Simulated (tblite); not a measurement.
C₆H₁₃NOSi.
Structure used (GFN2-xTB), in Å, numbered top down from 1:
```xyz
22
C6H13NOSi angstrom
C     -3.2589   -0.6367    0.5631
C     -2.6431    0.5073   -0.2369
N     -1.2811    0.7693    0.1676
C     -0.2120    0.4783   -0.6212
O     -0.3382    0.1111   -1.7735
C      1.1083    0.6040    0.0676
C      2.3164    0.7195   -0.8809
C      3.1987   -0.4381   -0.3675
Si     1.7800   -1.0804    0.7307
H     -4.2690   -0.8341    0.2148
H     -2.6653   -1.5398    0.4420
H     -3.2997   -0.3867    1.6219
H     -2.5996    0.2507   -1.2978
H     -3.2419    1.4169   -0.1156
H     -1.1261    1.0014    1.1358
H      1.0741    1.3981    0.8133
H      1.9839    0.5404   -1.9028
H      2.8052    1.6921   -0.8392
H      4.0667   -0.0796    0.1837
H      3.5635   -1.0925   -1.1554
H      1.9774   -1.1255    2.1820
H      1.0503   -2.2563    0.2660
```

All values are computed: GFN2-xTB (tblite) harmonic vibrations without scaling, gas phase. Errors from tens to a few hundred cm⁻¹ against measured bands are possible. Modes of hydrogen on silicon can be 10 to 20 % off. One conformer, not necessarily the lowest.

Harmonic wavenumbers (cm⁻¹): 27.5, 57.9, 63.4, 66.6, 161.8, 173.8, 233.0, 301.7, 339.7, 417.1, 432.9, 452.5, 464.0, 539.7, 602.3, 628.3, 669.3, 705.9, 740.5, 762.0, 793.3, 834.3, 879.6, 933.2, 961.4, 1011.9, 1044.1, 1060.9, 1084.6, 1099.7, 1126.7, 1140.8, 1177.6, 1192.4, 1212.7, 1240.5, 1275.3, 1305.1, 1329.4, 1404.0, 1421.2, 1457.8, 1462.4, 1483.0, 1493.0, 1498.0, 1721.7, 2244.8, 2298.0, 2923.3, 2962.0, 2987.1, 2988.0, 3001.4, 3008.8, 3017.5, 3025.3, 3041.3, 3049.4, 3454.8.

A = 2822, B = 751.9, C = 664.0 MHz; mass 143.077 u (most abundant isotopes); point group C1, symmetry number 1.

Problem. Zero-point energy?

Solution. ½Σν̃ = 39243 cm⁻¹ = 112.20 kcal/mol.

Problem. Entropy at 350 K, 1 bar (ideal gas, RRHO, classical rotation)?

Solution. Translation 41.61, rotation 30.29, vibration 42.12: S = 114.0 cal/(mol K).

Problem. And Cp and H(350 K) − H(0)?

Solution. Cp = 49.41 cal/(mol K), of which vibrations give 41.47 (their classical limit is 60 R = 119.2); H(350 K) − H(0) = 10.09 kcal/mol without the zero-point energy, 7.31 from vibrations.

Problem. How do the functions run with temperature in this model?

Solution. 
```
T (K)  S (cal/(mol K))  Cp (cal/(mol K))  H − H(0) (kcal/mol)  G − H(0) (kcal/mol)  ln q(vib)
  100             74.6              20.4                 1.47                -5.98       2.94
  200             91.9              31.3                 4.04               -14.34       6.15
  300            106.9              43.4                 7.77               -24.29       9.19
  500            134.4              65.2                18.73               -48.47      15.17
  800            170.0              86.2                41.71               -94.31      23.83
 1000            190.3              95.3                59.91              -130.38      29.23
```

q(vib) and H(0) count from the zero-point level.

Problem. Blend soft modes into free rotors: weight 1/[1 + (100 cm⁻¹/ν̃)⁴] for the oscillator and the rest for a rotor with moment μB/(μ + B), μ = h/(8π²ν), B = 10⁻⁴⁴ kg m². What vibrational entropy results?

Solution. 36.92 cal/(mol K) in place of 42.12, which changes −T·S at 350 K by +1.82 kcal/mol.

Hindered rotation and anharmonicity are outside this model. Other conformers, if any are populated, would add a mixing term that is left out. The structure is chiral; the term R ln 2 for an equal mix with its mirror image is left out.

Cost: the GFN2-xTB harmonic vibrations run behind this (22 atoms in its input) took 1.1 s of wall time on one thread of Arm Neoverse V1, with a peak memory of 0.18 GiB. The host was shared with other jobs.
